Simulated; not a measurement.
A structure relaxed at PBE0-D4/def2-SVP, charge 0, singlet:

```csv
atom,x (Å),y (Å),z (Å)
C1,1.482,1.202,0.508
C2,-0.205,-1.749,0.896
C3,-1.282,0.551,-1.397
Ga4,-0.005,0.003,0.006
H5,1.461,2.166,-0.022
H6,2.448,0.713,0.294
H7,1.466,1.400,1.592
H8,-0.101,-2.560,0.156
H9,-1.215,-1.848,1.326
H10,0.532,-1.916,1.695
H11,-2.084,-0.183,-1.564
H12,-0.751,0.705,-2.352
H13,-1.744,1.518,-1.138
```

Problem. Give its formula, name or SMILES.

Solution. GaMe3 (C₃H₉Ga).

Problem. Summarise the bond lengths by kind (pairs closer than 1.2 times the sum of covalent radii, bridged metal pairs left out).

Solution. 3 × C–Ga 1.97 Å; 9 × C–H 1.10 Å.

The PBE0-D4/def2-SVP relaxation behind this (13 atoms in its input) took 11 s of wall time on 2 threads of Intel Xeon Platinum 8488C. The host was shared, and the program was a development build.
